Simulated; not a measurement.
Values are calculated unless marked as measured or tabulated.
Question: Ionisation of the americium ion Am24+, [Xe] 4f14 5d3, to Am25+, [Xe] 4f14 5d2, under several functionals. Scalar-relativistic Kohn-Sham, spin-polarised, spherical densities, finite nucleus; open shells are filled with parallel spins first (spin-orbit coupling, left out, can overturn this in heavy ions); a radial shooting solver on a logarithmic mesh with Libxc functionals. Known Delta-SCF values: AM05 643.23 eV; PBE 643.12 eV. What does LDA (Slater exchange, Perdew-Wang correlation) give, and what is its highest occupied eigenvalue?

Answer: 643.32 eV by Delta-SCF; the 5d eigenvalue is -628.26 eV. NIST: 646 eV (theoretical).

Timing: 12 timed runs behind this took 0.18 to 0.23 s of wall time each (median 0.2 s), on one thread (processor not recorded).
